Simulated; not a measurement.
`[F][Ga]([SH])[Cl]` + `O=C/C=C\O` → `[F][Ga-]1([Cl])[O]C=CC=[O+]1` + H₂S at 298.15 K and 1 bar (ligand exchange at a Ga–S bond).

Program: an electronic-structure code. Geometries: PBE0-D4/def2-TZVP. ΔE: electronic, gas phase. CCSD(T)/CBS is the MP2 limit (def2-TZVPP, def2-QZVPP) plus CCSD(T) − MP2 in def2-TZVPP, frozen cores. This one scheme is used for every species. For Ga outer-core shells are correlated without core-valence functions, which leaves a few kJ/mol of doubt a bond. Scalar relativity is left out up to krypton. Each species was taken in one conformer, which may not be the lowest.

| species | CCSD(T)/CBS energy (Eh) | H − E (kJ/mol) | S (J/(mol·K)) |
| --- | --- | --- | --- |
| `[F][Ga]([SH])[Cl]` | -2882.02312 | 52.4 | 339.3 |
| `O=C/C=C\O` | -266.88308 | 192.4 | 289.0 |
| `[F][Ga-]1([Cl])[O]C=CC=[O+]1` | -2749.96297 | 188.6 | 397.4 |
| H₂S | -398.97279 | 49.9 | 205.7 |

H − E and S are ideal-gas, rigid-rotor, harmonic terms from PBE0-D4/def2-TZVP, for one conformer and one mirror image of each species. 1 Eh = 2625.50 kJ/mol, R = 8.31446 J/(mol·K).

By hand: ΔE, ΔH, ΔS and ΔG.

ΔE = (-2749.96297) + (-398.97279) − (-2882.02312) − (-266.88308) = -0.02956 Eh = -77.6 kJ/mol. Δ(H − E) = 188.6 + 49.9 − 52.4 − 192.4 = -6.3, so ΔH = -83.9 kJ/mol. ΔS = 397.4 + 205.7 − 339.3 − 289.0 = -25.2 J/(mol·K). ΔG = -83.9 − 298.15 × (-25.2)/1000 = -76.4 kJ/mol.

By hand: the equilibrium constant, and the temperature at which ΔG would vanish if ΔH and ΔS stayed fixed.

log₁₀ K = −ΔG/(RT ln 10) = 13.4. ΔG = 0 at ΔH/ΔS = 3329 K, far beyond where these terms or the molecules hold.

ΔH outweighs TΔS. A doubt of 5 kJ/mol in ΔE shifts log₁₀ K by 0.9 here. Other conformers and mirror images would add mixing entropy, several J/(mol·K) or more a flexible species. Modes under 60 cm⁻¹, often nearly free rotors, make the harmonic entropy too high. These are equilibria of isolated gas molecules and say nothing of rates. Largest T1 diagnostic: 0.018 (customary marks: 0.02 for closed shells, 0.045 for open ones).

Wall-clock times of runs on species here (3 to 11 atoms): PBE0-D4/def2-TZVPP single point (4 runs), 0.25 to 9.5 s each on 2 threads, plus one NVIDIA H100 GPU for one of the runs; PBE0-D4/def2-TZVP vibrational analysis (4 runs), 2.9 s to 4.3 min each on 2 threads, plus one NVIDIA H100 GPU for one of the runs. The processor was AMD EPYC 7R13 (where recorded). Some hosts and some GPUs were shared with other jobs. The program was a development build.
